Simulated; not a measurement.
The iodine ion I33+, configuration [Ar] 3d2.

All-electron calculation, Dirac Kohn-Sham, PBE, spin-unpolarised, spherical densities, finite nucleus; open shells fill j = l - 1/2 first; Fermi nuclear charge, rms radius 4.75 fm. Program: a radial shooting solver on a logarithmic mesh with Libxc functionals.

Energy parts (hartree):
total: -6323.68433
kinetic: 6748.10992
electron-nucleus: -14078.18359
Hartree: 1131.84826
exchange-correlation: -125.45892

Orbitals (lengths in bohr, moments of r in powers of bohr; <r^-3> diverges for s and p1/2):
orbital  occ.  eigenvalue (hartree)  <1/r>     <r^2>  <r^-3>      <r^4>  small-component weight
1s1/2       2             -1272.065  56.83  0.001005       -  2.642e-06                3.81e-02
2s1/2       2             -246.6247  13.37   0.01586       -  0.0004304                8.27e-03
2p1/2       2             -235.5721  13.32   0.01171       -  0.0002735                8.26e-03
2p3/2       4             -224.4491  12.30   0.01294    5302  0.0003264                7.86e-03
3s1/2       2             -88.52530  5.175   0.09655       -    0.01375                2.89e-03
3p1/2       2             -84.30418  5.106   0.08946       -    0.01229                2.84e-03
3p3/2       4             -81.75527  4.846   0.09514    1246    0.01382                2.74e-03
3d3/2       2             -75.15410  4.723   0.07367   209.2   0.009181                2.61e-03
3d5/2       0             -74.56834  4.656   0.07518   193.9   0.009516                2.58e-03

The highest occupied level is 3d3/2 at -2045.0 eV. The electron density at the nucleus is 2.492e+05 e/bohr^3. For comparison, the ionisation energy in NIST's Atomic Spectra Database is 2093 eV (theoretical). In exact Kohn-Sham theory the highest level is minus the ionisation energy, but local and semilocal functionals leave it too shallow, through self-interaction and a potential that decays too fast; potentials with the right tail come closer. The density falls to 0.001 e/bohr^3 at r = 0.86 bohr.

Beside tabulated values, note that spin-unpolarised runs miss the spin-polarisation part of the exchange energy of open shells.

Run time: the calculation behind this needed 0.07 s of wall time on one thread (processor not recorded).
